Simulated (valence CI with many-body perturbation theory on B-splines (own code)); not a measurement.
## Forbidden lines of Db100+

Calculated by configuration interaction combined with many-body perturbation theory (CI+MBPT): three valence electrons over a frozen Dirac-Fock core [He], a basis of 11 s, 11 p, 10 d, 8 f, 5 g, 2 h functions for each j, with the one-electron correlation potential Σ1, the two-electron term Σ2, the three-electron term Σ3, Breit, model QED; selected CI, second order for the rest, scaled by the run's own slope (own B-spline code, finite nucleus).

No measured spectrum was set against this ion. As an estimate, large intervals hold to a few tenths of a per cent, small ones and those within an open d or f shell to about a per cent.

Lines 51 to 100 of 111 in falling wavelength, among levels below 323560 × 10³ cm⁻¹, chosen from the decays that carry over 1 % of a level's rate. Wavelengths and rates use the calculated energies. Electric multipoles are in the length gauge with retardation, E1 and E2 with the static RPA response of the core. S is in atomic units (e²a₀⁴ for E2 and M2, e²a₀⁶ for E3), for M1 in squared Bohr magnetons. Weak lines are less certain than strong ones. Lines between different terms over intervals too small for the method are left out, as are lines whose strength nearly cancels. The highest levels of a list are the least certain.

Levels are named by their leading jj configuration (3d3/2^4 stands for four electrons in 3d with j = 3/2), which in mixed levels can hold well under half, so a name can repeat and another be missing. Letters in brackets count levels of one name in rising energy.

```tsv
λ vac (nm)	Upper	Lower	Type	A (s⁻¹)	S (a.u.)
0.04335	(2p1/2 2p3/2 3d3/2) J=5/2 [a]	(2s 2p1/2 2p3/2) J=1/2	E2	3.44e+13	2.82e-06
0.04335	(2s 2p1/2 3d3/2) J=3/2 [a]	(2s^2 2p1/2) J=1/2	E2	3.23e+13	1.76e-06
0.04333	(2p1/2 2p3/2 3d3/2) J=7/2	(2s 2p1/2 2p3/2) J=3/2 [b]	E2	6.86e+13	7.48e-06
0.04330	(2s 2p1/2 3d3/2) J=5/2	(2s^2 2p1/2) J=1/2	E2	9.67e+13	7.88e-06
0.04327	(2p1/2^2 3d3/2) J=3/2	(2s 2p1/2^2) J=1/2	E2	1.28e+14	6.92e-06
0.04325	(2s 2p3/2 3d3/2) J=7/2	(2s^2 2p3/2) J=3/2	E2	9.27e+13	1.00e-05
0.04315	(2p1/2 2p3/2 3d3/2) J=5/2 [a]	(2s 2p1/2 2p3/2) J=5/2	E2	3.88e+13	3.11e-06
0.04312	(2p1/2 2p3/2 3d3/2) J=7/2	(2s 2p1/2 2p3/2) J=5/2	E2	4.99e+13	5.32e-06
0.04310	(2s 2p3/2 3d5/2) J=9/2	(2s 2p1/2 2p3/2) J=5/2	M2	1.07e+12	1.41e-07
0.04310	(2s 2p3/2 3d5/2) J=9/2	(2s 2p1/2 2p3/2) J=5/2	E3	1.51e+11	1.32e-08
0.04309	(2p1/2 2p3/2 3d3/2) J=5/2 [a]	(2s 2p1/2 2p3/2) J=3/2 [a]	E2	4.84e+13	3.85e-06
0.04308	(2p1/2 2p3/2 3d3/2) J=3/2 [b]	(2s 2p1/2 2p3/2) J=5/2	E2	1.06e+14	5.65e-06
0.04308	(2p1/2 2p3/2 3d3/2) J=3/2 [a]	(2s 2p1/2 2p3/2) J=3/2 [a]	E2	9.27e+13	4.91e-06
0.04307	(2p1/2 2p3/2 3d3/2) J=7/2	(2s 2p1/2 2p3/2) J=3/2 [a]	E2	1.05e+13	1.11e-06
0.04306	(2p1/2 2p3/2 3d3/2) J=1/2 [a]	(2s 2p1/2 2p3/2) J=3/2 [a]	E2	1.16e+14	3.06e-06
0.04306	(2p1/2 2p3/2 3d3/2) J=1/2 [b]	(2s 2p1/2 2p3/2) J=5/2	E2	1.24e+14	3.28e-06
0.04304	(2s 2p3/2 3d5/2) J=9/2	(2s 2p1/2 2p3/2) J=3/2 [a]	E3	3.21e+11	2.79e-08
0.04255	(2p1/2 2p3/2 3d5/2) J=3/2 [a]	(2s 2p1/2 2p3/2) J=1/2	E2	5.61e+13	2.80e-06
0.04249	(2s 2p1/2 3d5/2) J=5/2 [b]	(2s^2 2p1/2) J=1/2	E2	1.33e+14	9.83e-06
0.04248	(2p1/2^2 3d5/2) J=5/2	(2s 2p1/2^2) J=1/2	E2	1.28e+14	9.49e-06
0.04247	(2s 2p3/2 3d5/2) J=5/2 [a]	(2s^2 2p3/2) J=3/2	E2	7.90e+13	5.85e-06
0.04247	(2s 2p1/2 3d5/2) J=3/2	(2s^2 2p1/2) J=1/2	E2	1.53e+14	7.53e-06
0.04247	(2p1/2 2p3/2 3d5/2) J=1/2	(2s 2p1/2 2p3/2) J=3/2 [b]	E2	1.11e+14	2.73e-06
0.04244	(2s 2p3/2 3d5/2) J=3/2 [a]	(2s^2 2p3/2) J=3/2	E2	1.56e+14	7.67e-06
0.04240	(2s 2p3/2 3d5/2) J=1/2	(2s^2 2p3/2) J=3/2	E2	1.58e+14	3.86e-06
0.04239	(2p1/2 2p3/2 3d5/2) J=7/2 [a]	(2s 2p1/2 2p3/2) J=5/2	E2	8.84e+12	8.64e-07
0.04237	(2p1/2 2p3/2 3d5/2) J=9/2	(2s 2p1/2 2p3/2) J=5/2	E2	1.32e+14	1.61e-05
0.04233	(2p1/2 2p3/2 3d5/2) J=7/2 [a]	(2s 2p1/2 2p3/2) J=3/2 [a]	E2	1.20e+14	1.17e-05
0.04228	(2s 2p3/2 3d5/2) J=7/2 [b]	(2s^2 2p3/2) J=3/2	E2	9.55e+13	9.21e-06
0.04045	(2p1/2^2 5f5/2) J=5/2	(2p1/2^2 2p3/2) J=3/2	E2	9.31e+12	5.40e-07
0.04043	(2s 2p1/2 5f7/2) J=7/2 [a]	(2s 2p1/2 2p3/2) J=3/2 [b]	E2	1.11e+13	8.58e-07
0.04041	(2s^2 5p3/2) J=3/2	(2s^2 2p3/2) J=3/2	E2	2.38e+12	9.15e-08
0.04038	(2s 2p1/2 5f7/2) J=5/2	(2s 2p1/2 2p3/2) J=1/2	E2	2.68e+13	1.54e-06
0.04038	(2p1/2^2 5f7/2) J=7/2	(2p1/2^2 2p3/2) J=3/2	E2	3.91e+13	3.00e-06
0.04037	(2s 2p1/2 5f7/2) J=7/2 [b]	(2s 2p1/2 2p3/2) J=3/2 [b]	E2	2.25e+13	1.73e-06
0.04037	(2s 2p1/2 5f7/2) J=5/2	(2s 2p1/2 2p3/2) J=3/2 [b]	E2	8.68e+12	4.99e-07
0.04022	(2s^2 5f5/2) J=5/2	(2s^2 2p3/2) J=3/2	E2	9.16e+12	5.17e-07
0.04020	(2s 2p1/2 5f7/2) J=7/2 [a]	(2s 2p1/2 2p3/2) J=3/2 [a]	E2	2.76e+13	2.07e-06
0.04020	(2s 2p1/2 5f7/2) J=9/2	(2s 2p1/2 2p3/2) J=5/2	E2	3.81e+13	3.57e-06
0.04020	(2s 2p1/2 5f7/2) J=7/2 [b]	(2s 2p1/2 2p3/2) J=5/2	E2	8.58e+12	6.43e-07
0.04016	(2s^2 5f7/2) J=7/2	(2s^2 2p3/2) J=3/2	E2	3.84e+13	2.86e-06
0.03518	(2s 2p1/2 4p3/2) J=5/2	(2s 2p1/2^2) J=1/2	E2	6.35e+12	1.83e-07
0.03503	(2s^2 4p3/2) J=3/2	(2s^2 2p1/2) J=1/2	E2	7.80e+12	1.47e-07
0.03496	(2s 2p1/2 4f5/2) J=5/2 [a]	(2s 2p1/2^2) J=1/2	E2	2.32e+13	6.50e-07
0.03492	(2s 2p1/2 4f5/2) J=5/2 [b]	(2s 2p1/2^2) J=1/2	E2	3.10e+13	8.63e-07
0.03492	(2s 2p1/2 4f5/2) J=3/2	(2s 2p1/2^2) J=1/2	E2	5.39e+13	1.00e-06
0.03477	(2s^2 4f5/2) J=5/2	(2s^2 2p1/2) J=1/2	E2	4.28e+13	1.17e-06
0.03466	(2s 2p1/2 4d3/2) J=5/2	(2s^2 2p1/2) J=1/2	E2	2.28e+13	6.12e-07
0.03465	(2p1/2^2 4d3/2) J=3/2	(2s 2p1/2^2) J=1/2	E2	2.97e+13	5.30e-07
0.03444	(2s 2p1/2 4d5/2) J=5/2 [b]	(2s^2 2p1/2) J=1/2	E2	3.02e+13	7.84e-07
```

Timing: the calculation behind this needed 70 s of wall time on one thread of AMD EPYC 7R43 (Zen 3). The host was shared with other jobs.
